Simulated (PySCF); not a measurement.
Ligands exchanged one at a time, Al N(CH3)2-I. Isolated molecules, 0 K electronic values unless said otherwise. One relaxed conformer stands for each flexible species; it need not be the lowest. Strings in code marks are SMILES.

The S1–T1 gap (TDA) from two functionals at the same geometries (B3LYP-D3(BJ)/def2-SVP), both in PySCF: PBE-D3(BJ)/def2-TZVP and M06-2X/def2-TZVP. Excitations are Tamm–Dancoff values on a coarser integration grid. The basis has no diffuse functions, so Rydberg states are missing or too high.

```csv
species,PBE-D3(BJ)/def2-TZVP (eV),M06-2X/def2-TZVP (eV)
0 of 3 N(CH3)2 replaced by I (`C[N](C)[Al]([N](C)C)[N](C)C`),0.14,0.28
1 of 3 N(CH3)2 replaced by I,0.20,0.29
2 of 3 N(CH3)2 replaced by I (`C[N]([Al]([I])[I])C` (C–N–Al–I torsion 0°)),0.27,0.36
3 of 3 N(CH3)2 replaced by I (`[I][Al]([I])[I]`),0.24,0.26
```

Over these rows, drawn at random from the members with no instability flagged (it was tested for open shells, ions and some series alone), PBE minus M06-2X: mean -0.09 eV, from -0.13 eV to -0.02 eV.
